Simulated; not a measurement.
Species: C5H8O2 with the pieces (SMILES) CC(=O)CC(C)=O (charge 0, multiplicity 1).

Level of theory: B3LYP-D3(BJ)/def2-SVP. No frequencies were computed at this level.

Input:
```yaml
crystal:
  periodic: [false, false, false]
  atoms:
    - { symbol: C, position_ang: [-2.061625, -0.656807, 0.333293] }
    - { symbol: C, position_ang: [-0.756657, -0.2058, 0.91554] }
    - { symbol: O, position_ang: [-0.21854, -0.717596, 1.862278] }
    - { symbol: C, position_ang: [-0.106935, 0.942649, 0.153751] }
    - { symbol: C, position_ang: [0.751516, 0.265758, -0.907827] }
    - { symbol: C, position_ang: [2.141175, -0.054514, -0.448091] }
    - { symbol: O, position_ang: [0.307297, -0.019095, -1.989198] }
    - { symbol: H, position_ang: [-2.389401, -1.581654, 0.800402] }
    - { symbol: H, position_ang: [-2.816034, 0.112103, 0.490368] }
    - { symbol: H, position_ang: [-1.94251, -0.797299, -0.739962] }
    - { symbol: H, position_ang: [-0.865266, 1.558619, -0.325437] }
    - { symbol: H, position_ang: [0.514872, 1.525999, 0.829897] }
    - { symbol: H, position_ang: [2.646018, -0.690023, -1.170634] }
    - { symbol: H, position_ang: [2.706036, 0.867838, -0.324595] }
    - { symbol: H, position_ang: [2.090053, -0.549979, 0.520215] }
basis:
  gaussian: { orbitals: def2-svp }
hamiltonian:
  xc: b3lyp
  dispersion: d3bj
relax:
  max_steps: 150
```

Output:

```
Functional definition: B3LYP
1553 factors; integrals over basis functions are off by at most 2.9e-4 eV
mean field evaluation 1: about -9391.5385 eV, gradient 7.2e1 eV
mean field evaluation 2: about -9384.5945 eV, gradient 9.5e1 eV
mean field evaluation 4: about -9402.5198 eV, gradient 2.5e0 eV
mean field evaluation 8: about -9402.5780 eV, gradient 1.4e-1 eV
mean field evaluation 16: about -9402.5780 eV, gradient 7.6e-5 eV
mean field -9402.57804317 eV, -345.5383697903 hartree, gradient 7.6e-5 eV, S^2 0.000000; 0 other end points of the search recorded, 0 dependent functions left out
reference -9402.57828619 eV, -345.5383787210 hartree; 27, 27 occupied and 111, 111 virtual orbitals, 1553 factors
relax step   1: F+E_penalty+E_count = -9403.14823513 eV  Δ(F+E_penalty+E_count) = +0.000e0 eV  max|allowed force component| = 5.308e-1 eV/Å  Δτ_max = 0.0000 Å  (27 SCF iters, accepted)
these checks for a lower state are left out or cut short: starts, cluster_reference, orbital_swaps, neighbouring_geometries, increment
1553 factors; integrals over basis functions are off by at most 3.1e-4 eV
mean field -9402.62693507 eV, -345.5401665345 hartree, gradient 1.8e-5 eV, S^2 0.000000; 0 other end points of the search recorded, 0 dependent functions left out
reference -9402.62717952 eV, -345.5401755177 hartree; 27, 27 occupied and 111, 111 virtual orbitals, 1553 factors
relax step   2: F+E_penalty+E_count = -9403.19030224 eV  Δ(F+E_penalty+E_count) = -4.207e-2 eV  max|allowed force component| = 1.532e-1 eV/Å  Δτ_max = 0.0417 Å  (30 SCF iters, accepted)
these checks for a lower state are left out or cut short: starts, cluster_reference, orbital_swaps, neighbouring_geometries, increment
1553 factors; integrals over basis functions are off by at most 3.3e-4 eV
mean field -9402.63492134 eV, -345.5404600244 hartree, gradient 1.6e-5 eV, S^2 0.000000; 0 other end points of the search recorded, 0 dependent functions left out
reference -9402.63516761 eV, -345.5404690748 hartree; 27, 27 occupied and 111, 111 virtual orbitals, 1553 factors
relax step   3: F+E_penalty+E_count = -9403.19294082 eV  Δ(F+E_penalty+E_count) = -2.639e-3 eV  max|allowed force component| = 2.576e-1 eV/Å  Δτ_max = 0.0650 Å  (31 SCF iters, accepted)
these checks for a lower state are left out or cut short: starts, cluster_reference, orbital_swaps, neighbouring_geometries, increment
1553 factors; integrals over basis functions are off by at most 3.2e-4 eV
mean field evaluation 32: about -9402.5862 eV, gradient 1.6e0 eV
mean field -9402.63684466 eV, -345.5405307051 hartree, gradient 1.8e-5 eV, S^2 0.000000; 0 other end points of the search recorded, 0 dependent functions left out
reference -9402.63709014 eV, -345.5405397263 hartree; 27, 27 occupied and 111, 111 virtual orbitals, 1553 factors
relax step   4: F+E_penalty+E_count = -9403.19642727 eV  Δ(F+E_penalty+E_count) = -3.486e-3 eV  max|allowed force component| = 4.217e-2 eV/Å  Δτ_max = 0.0241 Å  (31 SCF iters, accepted)
these checks for a lower state are left out or cut short: starts, cluster_reference, orbital_swaps, neighbouring_geometries, increment
1553 factors; integrals over basis functions are off by at most 3.2e-4 eV
mean field -9402.63700951 eV, -345.5405367631 hartree, gradient 1.3e-5 eV, S^2 0.000000; 0 other end points of the search recorded, 0 dependent functions left out
reference -9402.63725494 eV, -345.5405457825 hartree; 27, 27 occupied and 111, 111 virtual orbitals, 1553 factors
relax step   5: F+E_penalty+E_count = -9403.19651276 eV  Δ(F+E_penalty+E_count) = -8.549e-5 eV  max|allowed force component| = 2.917e-2 eV/Å  Δτ_max = 0.0063 Å  (24 SCF iters, accepted)
these checks for a lower state are left out or cut short: starts, cluster_reference, orbital_swaps, neighbouring_geometries, increment
1553 factors; integrals over basis functions are off by at most 3.2e-4 eV
mean field -9402.63709949 eV, -345.5405400700 hartree, gradient 2.6e-5 eV, S^2 0.000000; 0 other end points of the search recorded, 0 dependent functions left out
reference -9402.63734484 eV, -345.5405490865 hartree; 27, 27 occupied and 111, 111 virtual orbitals, 1553 factors
relax step   6: F+E_penalty+E_count = -9403.19656722 eV  Δ(F+E_penalty+E_count) = -5.446e-5 eV  max|allowed force component| = 4.875e-3 eV/Å  Δτ_max = 0.0057 Å  (23 SCF iters, accepted)
1553 factors; integrals over basis functions are off by at most 3.2e-4 eV
mean field evaluation 64: about -9402.6371 eV, gradient 1.2e-3 eV
mean field -9402.63709949 eV, -345.5405400700 hartree, gradient 2.6e-5 eV, S^2 0.000000; 1 other end points of the search recorded, 0 dependent functions left out
reference -9402.63734484 eV, -345.5405490865 hartree; 27, 27 occupied and 111, 111 virtual orbitals, 1553 factors
Total energy: -9403.19681257 eV, -345.5611091461 hartree
Atom 0 at    -2.105058    -0.672090     0.350954 Å, force    -0.003098     0.000902     0.004351 eV/Å
Atom 1 at    -0.790600    -0.200206     0.922865 Å, force     0.001443    -0.001532    -0.000891 eV/Å
Atom 2 at    -0.258557    -0.706804     1.884161 Å, force    -0.000247    -0.000284    -0.003163 eV/Å
Atom 3 at    -0.105856     0.935889     0.153494 Å, force     0.000047     0.004875     0.000288 eV/Å
Atom 4 at     0.782373     0.279919    -0.910640 Å, force    -0.001677    -0.003085     0.001227 eV/Å
Atom 5 at     2.186590    -0.053217    -0.469305 Å, force     0.003132     0.004224    -0.004518 eV/Å
Atom 6 at     0.340416     0.003044    -2.002327 Å, force     0.000398    -0.001386     0.002770 eV/Å
Atom 7 at    -2.434177    -1.589072     0.856161 Å, force    -0.000261    -0.000320     0.001499 eV/Å
Atom 8 at    -2.866482     0.115945     0.477084 Å, force    -0.000785    -0.001232    -0.001233 eV/Å
Atom 9 at    -1.995692    -0.838297    -0.733186 Å, force     0.003309    -0.000244    -0.001998 eV/Å
Atom 10 at    -0.844037     1.568703    -0.357354 Å, force     0.002143     0.001057     0.000189 eV/Å
Atom 11 at     0.494387     1.519645     0.864357 Å, force    -0.002404     0.000115     0.000305 eV/Å
Atom 12 at     2.688794    -0.669087    -1.226210 Å, force     0.000353     0.000226    -0.001561 eV/Å
Atom 13 at     2.754543     0.879188    -0.311946 Å, force     0.001331    -0.001602     0.000952 eV/Å
Atom 14 at     2.153353    -0.573360     0.501892 Å, force    -0.003686    -0.001715     0.001782 eV/Å
Dipole moment:    -0.035719     0.309241     0.051634 e Å
```

Cost: very roughly 70 core-seconds.
